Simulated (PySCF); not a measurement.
Frontier orbitals and the lowest excitations

C3H11FSi2.
Numbering: `[F:1][CH2:2][C@@H:3]([SiH3:4])[CH2:5][SiH3:6]` (hydrogens: H7, H8 on C2; H9 on C3; H10, H11, H12 on Si4; H13, H14 on C5; H15, H16, H17 on Si6)

Structure used (PBE0-D3(BJ)/def2-SVP), in Å, numbered top down from 1:
```
atom  x, y, z in Å
F1     0.503   -2.100   -0.294
C2    -0.601   -1.508    0.288
C3    -0.618   -0.026   -0.003
Si4   -2.241    0.776    0.575
C5     0.589    0.724    0.581
Si6    2.324    0.170    0.035
H7    -1.498   -2.008   -0.116
H8    -0.554   -1.700    1.374
H9    -0.616    0.087   -1.104
H10   -2.218    2.222    0.199
H11   -3.424    0.118   -0.063
H12   -2.372    0.663    2.061
H13    0.564    0.695    1.686
H14    0.525    1.793    0.314
H15    3.266    1.283    0.382
H16    2.795   -1.056    0.739
H17    2.372   -0.036   -1.444
```

Method used: TDDFT B3LYP/def2-SVPD, vertical, gas phase, core orbitals frozen in the response in PySCF 2.14.0, density-fitted response routines.

Frontier orbitals with the atoms that hold most of them (Löwdin shares over 4%, at most four atoms; ? is withheld):

```
orbital  ε (eV)                              atoms
 HOMO-3   -9.37    F1 17%, Si4 14%, C3 14%, C2 14%
 HOMO-2   -9.10   Si6 37%, H17 30%, H16 14%, C5 8%
 HOMO-1   -8.78                                  ?
   HOMO   -7.94                                  ?
   LUMO       ?     Si4 26%, Si6 8%, C5 8%, H10 7%
 LUMO+1    0.46  Si4 34%, H10 15%, H12 10%, Si6 6%
 LUMO+2    0.54  Si4 30%, Si6 14%, H11 12%, H12 8%
```

(1) Which atoms hold the HOMO, and with what shares?

(2) Which atoms hold the HOMO-1, and with what shares?

(3) What is the LUMO energy, and the HOMO–LUMO gap?

Answers

(1) C5 (bonded to C, Si and 2 H) 24%; C3 (bonded to 2 C, Si and H) 21%; Si6 (bonded to C and 3 H) 16%; Si4 (bonded to C and 3 H) 14%. By element: carbon 44% or more, silicon 30%.

(2) Si6 (bonded to C and 3 H) 29%; H15 (bonded to Si) 22%; H16 (bonded to Si) 14%; F1 (bonded to C) 9%. By element: hydrogen 36% or more, silicon 29% or more, fluorine 9%.

(3) ε(LUMO) = -0.09 eV; the gap is 7.86 eV (0.2887 hartree).

How does S1 compare with the orbital gap of 7.86 eV?

S1 is at 6.98 eV (f = 0.0008), 0.88 eV below the gap, made of HOMO→LUMO (99%). 

One configuration dominates each of S1, S2 and S6. Which, and how do the shares of the two leading atoms of either orbital change from the occupied to the empty one?

- S1 (6.98 eV, f 0.0008), HOMO→LUMO (99%): C5 24% → 8%, C3 21% → at most 7%, Si4 14% → 26%, Si6 16% → 8%
- S2 (7.54 eV, f 0.011), HOMO→LUMO+1 (78%): C5 24% → at most 6%, C3 21% → at most 6%, Si4 14% → 34%, H10 at most 14% → 15%
- S6 (7.92 eV, f 0.0010), HOMO-1→LUMO (87%): Si6 29% → 8%, H15 22% → at most 7%, Si4 at most 10% → 26%

Löwdin shares depend on the basis, the more so with diffuse functions.

One conformer stands for the species.

Time and hardware: the TDDFT B3LYP/def2-SVPD run behind this (17 atoms in its input) needed 4 min (wall time) on one thread (processor not recorded).
